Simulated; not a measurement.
Consider the ligand exchange at a B–N bond: `NB(F)F` + CH₃OH → `COB(F)F` + NH₃.

Computed with an electronic-structure code on PBE0-D4/def2-TZVP structures; ΔE is electronic, products minus reactants. CCSD(T)/CBS is the MP2 limit (def2-TZVPP, def2-QZVPP) plus CCSD(T) − MP2 in def2-TZVPP, frozen cores. This one scheme is used for every species. Functionals use def2-TZVPP. One conformer a species, not always the lowest.

| species | RPA@PBE/def2-TZVPP energy (Eh) |
| --- | --- |
| `NB(F)F` | -280.66264 |
| CH₃OH | -115.76715 |
| `COB(F)F` | -339.84005 |
| NH₃ | -56.59828 |

Q: Work out ΔE.

A: ΔE = (-339.84005) + (-56.59828) − (-280.66264) − (-115.76715) = -0.00854 Eh = -22.4 kJ/mol. CCSD(T)/CBS gives -20.9 kJ/mol.

Largest T1 diagnostic among the species: 0.012.

Leaving LDA and LC-ωPBE aside and taking each functional with its dispersion term where it has one, the values, not all of them listed here, spread over 7.3 kJ/mol, from B97M-V to HSE06-D4. At CCSD(T), def2-SVP lies −4.0 kJ/mol from the extrapolated value and def2-TZVPP −0.9 kJ/mol.

Wall-clock times of runs on species here (4 to 6 atoms): LC-wPBE/def2-TZVPP single point, 0.75 s; CCSD(T)/def2-QZVPP single point (2 runs), 10 to 87 s each. They ran on 2 threads of AMD EPYC 7R13 (where recorded). Some hosts were shared, so the times are rough. The program was a development build.
